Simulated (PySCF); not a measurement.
CHO2, SMILES [OH+]=C=O, charge +1. Atoms are numbered in the order given.

```xyz
4

O     -0.0173     1.2285     0.0000
C     -0.0105     0.1089     0.0000
O      0.1111    -1.1002     0.0000
H     -0.6878    -1.6791     0.0000
```
Charge +1, spin multiplicity 1.

Geometry: PBE0-D3(BJ)/def2-TZVP. The isomer is the one that the SMILES or the coordinates give; other isomers of the formula were not compared.

Calculation: PBE0/def2-TZVPD run with PySCF.

Mulliken values depend strongly on the basis, most of all with diffuse functions as here. Atomic charges (e):

```csv
atom,Mulliken,IAO,meta-Löwdin
O1,0.08,-0.07,-0.04
C2,0.64,0.84,0.80
O3,-0.17,-0.27,-0.23
H4,0.46,0.50,0.47
```
